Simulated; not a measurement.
Reactions of BrFH2Sn, SMILES `[F][SnH2][Br]`.

Gas-phase electronic energies from the program, PBE0-D4/def2-TZVP geometries. CCSD(T)/CBS adds triple-zeta CCSD(T) − MP2 to the extrapolated MP2 energy (def2 sets, frozen cores). This one scheme is used for every species, atoms too. Functionals use def2-TZVPP. No spin–orbit coupling; open shells (•) take unrestricted orbitals. Spin–orbit coupling would lower the free atoms: clearly for Br. def2 core potentials past Kr. For Br, Ge, Sn, Te outer-core shells are correlated without core-valence functions, so the limit isn't a true one: a few kJ/mol of doubt a bond, and 10 to 20 or more in all where bonds break to atoms. Scalar relativity is left out up to krypton. Each species was taken in one conformer, which may not be the lowest.

```tsv
reaction	ωB97M-V (kcal/mol)	HF/CBS(def2) (kcal/mol)	CCSD/CBS(def2) (kcal/mol)	MP2/CBS(def2) (kcal/mol)	CCSD(T)/CBS(def2) (kcal/mol)
`[F][SnH2][Br]` + H₂O → `[OH][SnH2][F]` + HBr	18.7	20.6	19.8	20.2	19.4
`[F][SnH2][Br]` + H–F → `[F][SnH2][F]` + HBr	10.4	10.5	12.1	13.6	12.1
`[F][SnH2][Br]` + `OC(F)(F)F` → `[F][SnH2][O]C(F)(F)F` + HBr	15.4	18.1	15.8	16.2	15.3
`[F][SnH2][Br]` + `F[SiH]1C=C1` → `[Br][SnH3]` + `F[Si]1(F)C=C1`	-19.0	-20.7	-19.1	-18.2	-18.4
`[F][SnH2][Br]` + `N[CH](O)[GeH2][F]` → `[NH2][SnH2][Br]` + `O[CH](F)[GeH2][F]`	16.3	15.9	17.2	18.0	17.3
`[F][SnH2][Br]` + `Cl[SiH]1C[Te]1` → `[F][SnH]([Cl])[Br]` + `C1[SiH2][Te]1`	2.5	0.0	1.3	1.9	1.4
`[F][SnH2][Br]` → `[F][Sn][Br]` + H₂	-6.4	-3.1	-6.5	-10.0	-7.0
`[F][SnH2][Br]` → Br• + `[F][SnH2]`•	82.5	61.3	86.6	93.2	88.8
`[F][SnH2][Br]` + CH₃OH → `C[O][SnH2][F]` + HBr	19.4	22.3	19.6	19.5	18.9
`[F][SnH2][Br]` + `C[SiH2]C(O)O` → `C[SiH2][SnH2][F]` + `OC(O)Br`	23.3	27.6	24.1	23.7	23.4
```

Largest T1 diagnostic: 0.017, for `[F][SnH2]`•.

Wall-clock times of runs on species here (2 to 13 atoms): PBE0-D4/def2-TZVPP single point (25 runs), 0.05 to 12 s each; PBE0-D4/def2-TZVP vibrational analysis (20 runs), 0.15 s to 6.1 min each. They ran on 2 to 4 threads of various AMD EPYC, Arm Neoverse and Intel Xeon processors (where recorded). Some hosts were shared, so the times are rough. The program was a development build.
